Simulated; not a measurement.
Program: an electronic-structure code.

input.yaml

```yaml
crystal:
  periodic: [false, false, false]
  atoms:
    - { symbol: C, position_ang: [-1.048795, -0.53004, 0.748603] }
    - { symbol: C, position_ang: [0.370633, -0.441338, 0.246077] }
    - { symbol: O, position_ang: [0.511831, -0.653201, -1.248973] }
    - { symbol: Si, position_ang: [0.99792, 0.900118, -0.824319] }
    - { symbol: F, position_ang: [0.024126, 2.128259, -1.278645] }
    - { symbol: H, position_ang: [-1.723569, 0.179024, 0.229639] }
    - { symbol: H, position_ang: [-1.082848, -0.30769, 1.835149] }
    - { symbol: H, position_ang: [-1.447656, -1.556052, 0.597532] }
    - { symbol: H, position_ang: [1.082771, -1.085974, 0.801791] }
    - { symbol: H, position_ang: [2.398788, 1.315794, -1.103954] }
basis:
  gaussian: { orbitals: def2-SVP }
hamiltonian:
  xc: pbe
  dispersion: d4
neb:
  order_check: false
  images: 7
  f_tol: 0.05
  max_iterations: 8
  initial_path: idpp
  optimiser: lbfgs
  climbing: true
  final_atoms:
    - { symbol: C, position_ang: [-1.04777503, -0.55605862, 0.73091862] }
    - { symbol: C, position_ang: [0.31582928, -0.53455487, 0.0859813] }
    - { symbol: O, position_ang: [0.28363394, -0.37397751, -1.42149989] }
    - { symbol: Si, position_ang: [1.05353881, 0.93853909, -0.70455691] }
    - { symbol: F, position_ang: [0.25476191, 2.36148926, -0.72173547] }
    - { symbol: H, position_ang: [-1.62227314, -1.44327675, 0.38814278] }
    - { symbol: H, position_ang: [-1.64079424, 0.34848416, 0.49137763] }
    - { symbol: H, position_ang: [-0.94602893, -0.62117842, 1.83381193] }
    - { symbol: H, position_ang: [0.96042578, -1.39030009, 0.37548203] }
    - { symbol: H, position_ang: [2.47188265, 1.21973373, -1.05502201] }
  spring: -5.0
```

Launched with:

```bash
$ dft run input.yaml --threads 2 --pin off --max-ram 3072MiB --backend cpu --events-out ev --progress --plain --runs-dir out
```

Task: What does the program answer?

Result: The program refused the input.

```
Error: invalid value for `neb.spring`: must be finite and > 0; got -5 eV/Å²
```

The PBE-D4/def2-SVP path search behind this (10 atoms in its input) lasted 0.02 s of wall time on 2 threads of Arm Neoverse V2. The host was shared, so the time is rough. The program was a development build.
